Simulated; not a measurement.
Species: Ni+. Configuration: [Ne] 3s2 3p5 3d9 4s1 (not the ground configuration).

All-electron calculation, non-relativistic Kohn-Sham, PBE, spin-polarised, spherical densities, point nucleus; open shells are filled with parallel spins first. Program: a radial shooting solver on a logarithmic mesh with Libxc functionals.

Energy parts (hartree):
part                       energy
total                 -1505.44066
kinetic                1504.34421
electron-nucleus      -3583.91341
Hartree                 636.50053
exchange-correlation    -62.37200

Orbitals (lengths in bohr, moments of r in powers of bohr; r(max) is where P^2 peaks):
orbital  occ.  eigenvalue (hartree)   r(max)       <r^4>      <r>     <r^2>
1s up       1             -299.0165  0.03614  0.00004138  0.05483  0.004029
1s down     1             -298.9954  0.03614  0.00004137  0.05483  0.004029
2s up       1             -35.78704   0.2075    0.009163   0.2482   0.07266
2s down     1             -35.75037   0.2075    0.009135   0.2481   0.07257
2p up       3             -31.30782   0.1660    0.006674   0.2165   0.05748
2p down     3             -31.26893   0.1660    0.006653   0.2164   0.05742
3s up       1              -4.38613   0.6469      0.6788   0.7480    0.6461
3s down     1              -4.28443   0.6477      0.6885   0.7502    0.6501
3p up       3              -3.01282   0.6493      0.9066   0.7796    0.7170
3p down     2              -2.91347   0.6505      0.9262   0.7829    0.7237
3d up       5              -0.73606   0.6258       4.080   0.9642     1.226
3d down     4              -0.64857   0.6290       4.556   0.9824     1.281
4s up       1              -0.50146    2.128       88.14    2.534     7.364
4s down     0              -0.44935    2.150       93.68    2.569     7.574

The highest occupied level is 4s up at -13.645 eV. Virial ratio -V/T = 2.00073. Spin moment in Bohr magnetons: 3. The spin density at the nucleus is 6.955 e/bohr^3 (1s -0.495, 2s -0.333, 3s 0.713, 4s 7.070), a Fermi contact field of 365 T. Summed over all electrons, <r^2> = 24.01 bohr^2, which gives a Langevin (diamagnetic) susceptibility term of -19 x 10^-6 cm^3/mol. The electron density at the nucleus is 1.496e+04 e/bohr^3. The density falls to 0.001 e/bohr^3 at r = 3.73 bohr.

Time and hardware: the calculation behind this took 0.16 s of wall time on one thread (processor not recorded).
